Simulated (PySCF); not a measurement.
PySCF input (M06-L/def2-TZVPD):

```python
from pyscf import gto, scf, dft

mol = gto.M(
    atom='''
    Ge    0.00000000    0.00000000    0.00000000
    O    -0.00000000   -0.00000000   -1.65214308
    O     0.00000000    0.00000000    1.65214308
    ''',
    basis='def2-tzvpd',
    charge=1,
    spin=1,
    symmetry='D2h',
    verbose=4,
)

mf = dft.UKS(mol, xc='m06l').density_fit(auxbasis='def2-universal-jkfit')
mf.grids.level = 4
mf.conv_tol = 1e-9
mf.max_cycle = 100
mf.max_memory = 1500
mf.kernel()
if not mf.converged:
    mf = mf.newton()
    mf.kernel(mf.make_rdm1())
mf.analyze()
```

Output:

```
PySCF version 2.14.0

[INPUT] verbose = 4
[INPUT] num. atoms = 3
[INPUT] num. electrons = 47
[INPUT] charge = 1
[INPUT] spin (= nelec alpha-beta = 2S) = 1
[INPUT] symmetry D2h subgroup None
[INPUT] Mole.unit = angstrom
[INPUT] Symbol           X                Y                Z      unit          X                Y                Z       unit  Magmom
[INPUT]  1 Ge     0.000000000000   0.000000000000   0.000000000000 AA    0.000000000000   0.000000000000   0.000000000000 Bohr   0.0
[INPUT]  2 O      0.000000000000   0.000000000000  -1.652143080000 AA    0.000000000000   0.000000000000  -3.122097939795 Bohr   0.0
[INPUT]  3 O      0.000000000000   0.000000000000   1.652143080000 AA    0.000000000000   0.000000000000   3.122097939795 Bohr   0.0

nuclear repulsion = 174.241811272472
point group symmetry = Dooh, use subgroup D2h
symmetry origin: [0. 0. 0.]
symmetry axis x: [1. 0. 0.]
symmetry axis y: [0. 1. 0.]
symmetry axis z: [0. 0. 1.]
num. orbitals of irrep Ag = 35
num. orbitals of irrep B1g = 9
num. orbitals of irrep B2g = 14
num. orbitals of irrep B3g = 14
num. orbitals of irrep Au = 5
num. orbitals of irrep B1u = 25
num. orbitals of irrep B2u = 16
num. orbitals of irrep B3u = 16
number of shells = 46
number of NR pGTOs = 216
number of NR cGTOs = 134
basis = def2-tzvpd
ecp = {}

******** <class 'pyscf.df.df_jk.DFSymAdaptedUKS'> ********
method = DFSymAdaptedUKS
initial guess = minao
damping factor = 0
level_shift factor = 0
DIIS = <class 'pyscf.scf.diis.CDIIS'>
diis_start_cycle = 1
diis_space = 8
diis_damp = 0
SCF conv_tol = 1e-09
SCF conv_tol_grad = None
SCF max_cycles = 100
direct_scf = False
number electrons alpha = 24  beta = 23
XC library pyscf.dft.libxc version 7.1.2
    S. Lehtola, C. Steigemann, M. J. T. Oliveira, and M. A. L. Marques,  SoftwareX 7, 1–5 (2018)
XC functionals = m06l
    Y. Zhao and D. G. Truhlar,  J. Chem. Phys. 125, 194101 (2006)
    Y. Zhao and D. G. Truhlar,  J. Chem. Phys. 125, 194101 (2006)
    Y. Zhao and D. G. Truhlar,  Theor. Chem. Acc. 120, 215 (2008)
radial grids:
    Treutler-Ahlrichs [JCP 102, 346 (1995); DOI:10.1063/1.469408] (M4) radial grids

becke partition: Becke, JCP 88, 2547 (1988); DOI:10.1063/1.454033
pruning grids: <function nwchem_prune>
grids dens level: 4
[...]
beta  HOMO (B2g) = -0.574693485553014  LUMO (B3g) = -0.541877579536354
  HOMO = -0.574693485553  LUMO = -0.541877579536  gap/eV = 0.89297
Extra cycle  E= -2226.98182570935  delta_E= 7.28e-12  |g|= 2.46e-06  |ddm|= 2.93e-06
converged SCF energy = -2226.98182570935  <S^2> = 0.78336924  2S+1 = 2.0330954
**** SCF Summaries ****
Total Energy =                       -2226.981825709349323
Nuclear Repulsion Energy =             174.241811272471637
One-electron Energy =                -3433.667940993596403
Two-electron Energy =                 1032.444304011775330
Two-electron Coulomb Energy =         1128.272113318705806
DFT Exchange-Correlation Energy =      -95.827809306930376
HOMO-LUMO gap [eV] =                     0.892966286215353
Wave-function symmetry = B3g
alpha occupancy for each irrep:     Ag  B1g  B2g  B3g   Au  B1u  B2u  B3u
                                     8    1    2    2    0    5    3    3
beta  occupancy for each irrep:     Ag  B1g  B2g  B3g   Au  B1u  B2u  B3u
                                     8    1    2    1    0    5    3    3
**** MO energy ****
alpha MO #1 (Ag #1), energy= -398.445244149287 occ= 1
alpha MO #2 (Ag #2), energy= -50.0426708654724 occ= 1
alpha MO #3 (B2u #1), energy= -44.4647672567184 occ= 1
alpha MO #4 (B3u #1), energy= -44.4640848095199 occ= 1
alpha MO #5 (B1u #1), energy= -44.459022961025 occ= 1
alpha MO #6 (Ag #3), energy= -19.3361110878134 occ= 1
alpha MO #7 (B1u #2), energy= -19.3361101254939 occ= 1
alpha MO #8 (Ag #4), energy= -6.5967090427652 occ= 1
alpha MO #9 (B2u #2), energy= -4.72341089844144 occ= 1
alpha MO #10 (B3u #2), energy= -4.72212380726093 occ= 1
alpha MO #11 (B1u #3), energy= -4.70934705375722 occ= 1
alpha MO #12 (Ag #5), energy= -1.52513461572773 occ= 1
alpha MO #13 (B1g #1), energy= -1.51059654609697 occ= 1
alpha MO #14 (Ag #6), energy= -1.51059469065068 occ= 1
alpha MO #15 (B3g #1), energy= -1.50328337399832 occ= 1
alpha MO #16 (B2g #1), energy= -1.50158377797178 occ= 1
alpha MO #17 (B1u #4), energy= -1.26261747612839 occ= 1
alpha MO #18 (Ag #7), energy= -1.24898552051037 occ= 1
alpha MO #19 (Ag #8), energy= -0.757349726080264 occ= 1
alpha MO #20 (B1u #5), energy= -0.670856615144984 occ= 1
alpha MO #21 (B2u #3), energy= -0.660887309039816 occ= 1
alpha MO #22 (B3g #2), energy= -0.63398940838542 occ= 1
alpha MO #23 (B3u #3), energy= -0.628739854456513 occ= 1
alpha MO #24 (B2g #2), energy= -0.596968074863561 occ= 1
alpha MO #25 (Ag #9), energy= -0.428563900637521 occ= 0
alpha MO #26 (B2u #4), energy= -0.350475320044593 occ= 0
alpha MO #27 (B3u #4), energy= -0.339654870654116 occ= 0
alpha MO #28 (Ag #10), energy= -0.131812949944588 occ= 0
alpha MO #29 (B1u #6), energy= -0.109077975092589 occ= 0
alpha MO #30 (B1g #2), energy= -0.0911700967808498 occ= 0
alpha MO #31 (Ag #11), energy= -0.0911148768432645 occ= 0
alpha MO #32 (B2u #5), energy= -0.0848847386805796 occ= 0
alpha MO #33 (B3u #5), energy= -0.0821066757741367 occ= 0
alpha MO #34 (B3g #3), energy= -0.060440486485668 occ= 0
alpha MO #35 (Ag #12), energy= -0.0573761389809121 occ= 0
alpha MO #36 (B2g #3), energy= -0.0547396098832982 occ= 0
alpha MO #37 (B1u #7), energy= -0.0239518833867507 occ= 0
alpha MO #38 (B3g #4), energy= 0.053661971779601 occ= 0
alpha MO #39 (B2g #4), energy= 0.0596022602173976 occ= 0
alpha MO #40 (Ag #13), energy= 0.0768469018832814 occ= 0
alpha MO #41 (Ag #14), energy= 0.0877382624889229 occ= 0
alpha MO #42 (B1g #3), energy= 0.0952792227657882 occ= 0
alpha MO #43 (Ag #15), energy= 0.0961548785353068 occ= 0
alpha MO #44 (B1u #8), energy= 0.117954062943208 occ= 0
alpha MO #45 (B1u #9), energy= 0.158657216084696 occ= 0
alpha MO #46 (Au #1), energy= 0.158690863376861 occ= 0
alpha MO #47 (B2u #6), energy= 0.168872534407959 occ= 0
alpha MO #48 (B3u #6), energy= 0.176562485263459 occ= 0
alpha MO #49 (B3g #5), energy= 0.202648637671387 occ= 0
alpha MO #50 (B2g #5), energy= 0.208235296919262 occ= 0
alpha MO #51 (Ag #16), energy= 0.21130355590504 occ= 0
alpha MO #52 (B1u #10), energy= 0.241555678623683 occ= 0
alpha MO #53 (Ag #17), energy= 0.297707515634478 occ= 0
alpha MO #54 (B1g #4), energy= 0.297834232809703 occ= 0
alpha MO #55 (B3g #6), energy= 0.298350244614966 occ= 0
alpha MO #56 (B2g #6), energy= 0.302571135168673 occ= 0
alpha MO #57 (B2u #7), energy= 0.308473480596531 occ= 0
alpha MO #58 (B3u #7), energy= 0.313698520978756 occ= 0
alpha MO #59 (Ag #18), energy= 0.375689536868983 occ= 0
alpha MO #60 (B1u #11), energy= 0.48430133075545 occ= 0
alpha MO #61 (B2u #8), energy= 0.487285047877505 occ= 0
alpha MO #62 (B3u #8), energy= 0.494924337509641 occ= 0
alpha MO #63 (B1u #12), energy= 0.506902558951936 occ= 0
alpha MO #64 (Ag #19), energy= 0.548459890709161 occ= 0
alpha MO #65 (B3u #9), energy= 0.727996649411838 occ= 0
alpha MO #66 (B2u #9), energy= 0.728004027416377 occ= 0
alpha MO #67 (B3g #7), energy= 0.733697256555843 occ= 0
alpha MO #68 (Ag #20), energy= 0.744871797254452 occ= 0
alpha MO #69 (B2g #7), energy= 0.745225125255427 occ= 0
alpha MO #70 (B1g #5), energy= 0.746428747983007 occ= 0
alpha MO #71 (B1u #13), energy= 0.751077324083717 occ= 0
alpha MO #72 (Ag #21), energy= 0.751738058842154 occ= 0
alpha MO #73 (B3g #8), energy= 0.80661848818196 occ= 0
alpha MO #74 (B2g #8), energy= 0.813773655252831 occ= 0
alpha MO #75 (Au #2), energy= 0.840676671301361 occ= 0
alpha MO #76 (B1u #14), energy= 0.840847605470216 occ= 0
alpha MO #77 (Ag #22), energy= 0.923606238022032 occ= 0
alpha MO #78 (B2u #10), energy= 0.955613217331183 occ= 0
alpha MO #79 (B3u #10), energy= 0.96758255115506 occ= 0
alpha MO #80 (Ag #23), energy= 1.02761565168302 occ= 0
alpha MO #81 (B1g #6), energy= 1.45013754579711 occ= 0
alpha MO #82 (Ag #24), energy= 1.45046807759758 occ= 0
alpha MO #83 (Au #3), energy= 1.47035559267769 occ= 0
alpha MO #84 (B1u #15), energy= 1.47051098344733 occ= 0
alpha MO #85 (B1u #16), energy= 1.53814082081364 occ= 0
alpha MO #86 (B3g #9), energy= 1.62072664940297 occ= 0
alpha MO #87 (B2g #9), energy= 1.64537782332921 occ= 0
alpha MO #88 (B2u #11), energy= 1.8727025823779 occ= 0
alpha MO #89 (B3u #11), energy= 1.89650137803443 occ= 0
alpha MO #90 (Ag #25), energy= 1.91864511763648 occ= 0
alpha MO #91 (B1u #17), energy= 1.96579146921906 occ= 0
alpha MO #92 (B1g #7), energy= 2.38723149755888 occ= 0
alpha MO #93 (Ag #26), energy= 2.38736279478745 occ= 0
alpha MO #94 (Ag #27), energy= 2.40272847443122 occ= 0
alpha MO #95 (B3g #10), energy= 2.48235382516183 occ= 0
alpha MO #96 (B2g #10), energy= 2.49207617226927 occ= 0
alpha MO #97 (B2u #12), energy= 2.62873644768922 occ= 0
alpha MO #98 (B3u #12), energy= 2.66593174039616 occ= 0
alpha MO #99 (B1u #18), energy= 2.72914037001937 occ= 0
alpha MO #100 (B3g #11), energy= 2.73368649801622 occ= 0
alpha MO #101 (B2g #11), energy= 2.77019379984352 occ= 0
alpha MO #102 (Ag #28), energy= 3.08198585126291 occ= 0
[...]
```
